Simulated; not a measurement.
Values are calculated unless marked as measured or tabulated.
All-electron atom: Se28+ in [He] 2s2 2p2 (the NIST ground configuration).

Code: a radial shooting solver on a logarithmic mesh with Libxc functionals. Model: Dirac Kohn-Sham, PBEsol, spin-unpolarised, spherical densities, point nucleus; open shells fill j = l - 1/2 first.

Energy parts (eV):
total: -44928.294
kinetic: 46434.912
electron-nucleus: -94338.944
Hartree: 3930.583
exchange-correlation: -954.845

Orbitals (lengths in bohr, moments of r in powers of bohr; r(90%) holds 90 % of the orbital's charge):
| orbital | occ. | eigenvalue (eV) | <r^2> | r(90%) | <1/r> | small-component weight |
|---|---|---|---|---|---|---|
| 1s1/2 | 2 | -14377.22 | 0.002596 | 0.0785 | 34.63 | 1.52e-02 |
| 2s1/2 | 2 | -3184.009 | 0.03981 | 0.283 | 8.207 | 3.39e-03 |
| 2p1/2 | 2 | -3079.815 | 0.02961 | 0.253 | 8.144 | 3.35e-03 |
| 2p3/2 | 0 | -3030.697 | 0.03074 | 0.257 | 7.900 | 3.29e-03 |

The highest occupied level is 2p1/2 at -3079.8 eV. The density falls to 0.001 e/bohr^3 at r = 0.62 bohr.

Timing: the run behind this needed 0.03 s of wall time on one thread (processor not recorded).
